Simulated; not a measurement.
Reactions of C₂H₈AlNSi (`C=C([SiH3])[NH][AlH2]`).

Computed with an electronic-structure code on PBE0-D4/def2-TZVP structures; ΔE is electronic, products minus reactants. CCSD(T)/CBS adds triple-zeta CCSD(T) − MP2 to the extrapolated MP2 energy (def2 sets, frozen cores). This one scheme is used for every species. DFT in def2-TZVPP. B3LYP here is the variant with VWN-RPA as its local correlation; programs differ in this. For Br, Se outer-core shells are correlated without core-valence functions, which leaves a few kJ/mol of doubt a bond. Scalar relativity is left out up to krypton. One conformer a species, not always the lowest. Close contacts that the SMILES don't draw, and that count in the energies: Al···F 2.00 Å in `FC[S][AlH2]`.

| reaction | B3LYP-D4 (kJ/mol) | B2PLYP (kJ/mol) |
| --- | --- | --- |
| `C=C([SiH3])[NH][AlH2]` + `OP[SiH3]` → `O[P]([AlH2])[SiH3]` + `C=C(N)[SiH3]` | 58 | 60 |
| `C=C([SiH3])[NH][AlH2]` + H₂Se → `C=C([SiH3])[SeH]` + `[NH2][AlH2]` | -8 | -14 |
| `C=C([SiH3])[NH][AlH2]` + `FCS` → `FC[S][AlH2]` + `C=C(N)[SiH3]` | -13 | -18 |
| `C=C([SiH3])[NH][AlH2]` + `O[SiH2]O` → `O[SiH2][O][AlH2]` + `C=C(N)[SiH3]` | -63 | -66 |
| `C=C([SiH3])[NH][AlH2]` + `CCCCl` → `C[CH]([AlH2])CCl` + `C=C(N)[SiH3]` | 122 | 123 |
| `C=C([SiH3])[NH][AlH2]` + HBr → `C=C([SiH3])Br` + `[NH2][AlH2]` | 4 | -4 |
| `C=C([SiH3])[NH][AlH2]` + `N[SiH3]` → `[AlH2][NH][SiH3]` + `C=C(N)[SiH3]` | -7 | -10 |
| `C=C([SiH3])[NH][AlH2]` + NH₃ → `[NH2][AlH2]` + `C=C(N)[SiH3]` | 2 | -2 |

Q: Give the CCSD(T)/CBS values in the same order. (Estimate.)

A: The calculation gave: 57, -17, -22, -61, 122, -4, -8, 3 kJ/mol.

Largest T1 diagnostic: 0.014, for `O[P]([AlH2])[SiH3]`.

Wall-clock times of runs on species here (2 to 13 atoms): PBE0-D4/def2-TZVPP single point (18 runs), 0.46 to 6 s each; B3LYP-D4/def2-TZVPP single point (18 runs), 0.55 to 9.5 s each; CCSD(T)/def2-TZVPP single point (18 runs), 0.89 s to 9.9 min each; PBE0-D4/def2-TZVP vibrational analysis (14 runs), 3.5 s to 3.7 min each. They ran on 2 to 4 threads of various AMD EPYC, Arm Neoverse and Intel Xeon processors (where recorded). Some hosts were shared, so the times are rough. The program was a development build.
